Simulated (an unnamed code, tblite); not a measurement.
Cost and result up the ladder for Cu(IH)(CF3) (C₄H₄CuF₃N₂) (14 atoms). Charge 0, multiplicity 1. Geometry: PBE-D4/def2-SVP.

```xyz
14

Cu   -0.861    1.145   -0.350
C     0.244   -0.319    0.094
N     1.505   -0.313    0.622
C     2.014   -1.586    0.821
C     1.036   -2.451    0.403
N    -0.014   -1.656   -0.028
H     1.997    0.555    0.837
H     3.009   -1.777    1.235
H     1.009   -3.544    0.380
H    -0.898   -2.004   -0.401
C    -2.010    2.659   -0.806
F    -1.773    3.196   -2.057
F    -1.896    3.734    0.057
F    -3.360    2.362   -0.808
```

The unnamed code on 4 threads of Arm Neoverse V1 on a shared host; xTB runs through tblite on one thread. Times are rough, summed over both states, and most runs start from the orbitals of an earlier one. PBE0-D4/def2-TZVP serves as the yardstick here, not as an exact answer. The other state is a triplet.

The xTB rows come from tblite. HOMO above LUMO, or a gap near zero within one spin, warns that the state may not be the lowest or that an electron is smeared out.

xTB has no spin-polarisation term.

```json
{"level": "GFN2-xTB", "functions": "49", "vertical triplet (eV)": "3.60", "difference from PBE0-D4/def2-TZVP (eV)": "-0.31", "remarks": "–"}
{"level": "GFN1-xTB", "functions": "53", "vertical triplet (eV)": "3.45", "difference from PBE0-D4/def2-TZVP (eV)": "-0.46", "remarks": "–"}
{"level": "PBE-D4/def2-TZVP", "functions": "348", "vertical triplet (eV)": "3.90", "difference from PBE0-D4/def2-TZVP (eV)": "-0.01", "remarks": "gap within one spin near zero (triplet)"}
{"level": "PBE0-D4/def2-TZVP (with forces)", "functions": "348", "vertical triplet (eV)": "3.91", "difference from PBE0-D4/def2-TZVP (eV)": "0.00", "remarks": "–"}
```

Problem. Estimate how long each takes.

Solution. PBE-D4/def2-TZVP 25 s; PBE0-D4/def2-TZVP (with forces) 65 s. On shared hardware such times vary by a factor of up to 3.

Wall times with 14 atoms in the input: PBE-D4/def2-TZVP single point in the unnamed code (2 runs), 6.5 to 18 s each on 4 threads; PBE0-D4/def2-TZVP single point in the unnamed code (2 runs), 21 to 45 s each on 4 threads. They ran on Arm Neoverse V1. The times give a sense of scale, and aren't a controlled comparison. The machines were shared with other jobs. The unnamed code was a development build.
